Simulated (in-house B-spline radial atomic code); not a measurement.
## Lr VII (Lr6+): [Rn] 5f11

Method: Dirac-Kohn-Sham wB97X, spherical fractional occupations, Fermi nucleus of rms radius 5.94651 fm. Calculated with a B-spline radial code for spherical atoms.

Screening seen three ways: the hydrogenic charge with the same mean radius, Z_r = [3n² - l(l+1)]/(2<r>), the one with the same energy, Z_e = n√(-2ε), and Slater's rules. Values are occupation-weighted means over j. An effective charge above Z reflects the relativistic contraction of the inner shells.

| shell | electrons | ε (eV) | <r> (bohr) | Z_r | Z_e | Slater |
| --- | --- | --- | --- | --- | --- | --- |
| 1s | 2 | -153490 | 0.01143 | 131.20 | 106.21 | 102.70 |
| 2s | 2 | -30094 | 0.04704 | 127.55 | 94.06 | 98.85 |
| 2p | 6 | -24628 | 0.04524 | 110.53 | 85.09 | 98.85 |
| 3s | 2 | -7942.5 | 0.1233 | 109.45 | 72.48 | 91.75 |
| 3p | 6 | -6432.4 | 0.129 | 96.89 | 65.23 | 91.75 |
| 3d | 10 | -5039.2 | 0.1201 | 87.39 | 57.74 | 81.85 |
| 4s | 2 | -2225 | 0.2655 | 90.38 | 51.15 | 75.25 |
| 4p | 6 | -1724.4 | 0.2884 | 79.75 | 45.03 | 75.25 |
| 4d | 10 | -1210.6 | 0.3012 | 69.72 | 37.73 | 63.85 |
| 4f | 14 | -748.03 | 0.29 | 62.06 | 29.66 | 52.45 |
| 5s | 2 | -592.66 | 0.536 | 69.97 | 33.00 | 45.35 |
| 5p | 6 | -427.29 | 0.6038 | 60.45 | 28.02 | 45.35 |
| 5d | 10 | -250.63 | 0.6978 | 49.44 | 21.46 | 31.85 |
| 6s | 2 | -154.77 | 1.133 | 47.66 | 20.24 | 15.90 |
| 6p | 6 | -110.26 | 1.354 | 39.16 | 17.08 | 15.90 |
| 5f | 11 | -96.307 | 0.9046 | 34.82 | 13.30 | 21.50 |

The least bound orbital is 5f7/2 at -94.99 eV, while the most diffuse is 6p3/2 (<r> = 1.42 bohr against 0.9133 bohr): energy order and size order differ.

Spin-orbit splittings of the orbital energies (j = l + 1/2 above j = l - 1/2 when positive): 2p 6830 eV, 3p 1622 eV, 3d 303.6 eV, 4p 447 eV, 4d 77.98 eV, 4f 22.01 eV, 5p 119.2 eV, 5d 17.73 eV, 6p 23.27 eV, 5f 3.065 eV.

For the 1s electron the small component carries 16.7 % of the norm, the zero-frequency Breit interaction raises the level by 766.7 eV, self-energy by 565.8 eV, and vacuum polarisation lowers it by 169.4 eV.

Caution: exact exchange at fractional occupations of open shells leaves self-interaction of up to several eV.

Run time: the calculation behind this took 13 s of wall time on one thread (processor not recorded).
